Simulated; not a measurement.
Starting geometry of a relaxation: Li2O4, start arrangement: pentagonal pyramid, atoms in the order O-O-O-Li-O-Li.

```xyz
6

O      1.6027     0.0000    -0.1664
O      0.4953     1.5242    -0.1664
O     -1.2966     0.9420    -0.1664
Li    -1.2966    -0.9420    -0.1664
O      0.4953    -1.5242    -0.1664
Li     0.0000     0.0000     0.8321
```
Charge 0, spin multiplicity 1.

**Question.** What does the optimisation end at, by PBE0-D3(BJ)/def2-TZVP, restricted?

**Answer.** After 13 energy evaluations the energy has fallen by 137.7 kcal/mol and the atoms rearrange to a network that is three-dimensional, 10 bonds (2 Li with 4 neighbours, 4 O with 3 neighbours). Against the start: Newly counted as bonds: O1–Li4 (3.05 → 1.88 Å), O1–O5 (1.88 → 1.33 Å), O2–O3 (1.88 → 1.33 Å), O2–Li4 (3.05 → 1.88 Å). The end point (D2h): minimum.

Final geometry:
```xyz
6

O      1.1113    -0.5816    -0.3609
O     -0.2097     1.2366    -0.3609
O     -1.1113     0.5817     0.3610
Li    -0.5974    -0.4341    -1.1396
O      0.2098    -1.2366     0.3609
Li     0.5974     0.4340     1.1397
```

The multiplicity was held at 1; other spin states were not compared, and one may lie lower. Bonds are judged by distance (1.2 times the sum of covalent radii, 1.32 for bridging hydrogen, 1.5 where pieces are held stiffly; atoms across a flat four-ring of two O, N, S or halogen bridges, and doubly bridged s-block atoms, are not joined).
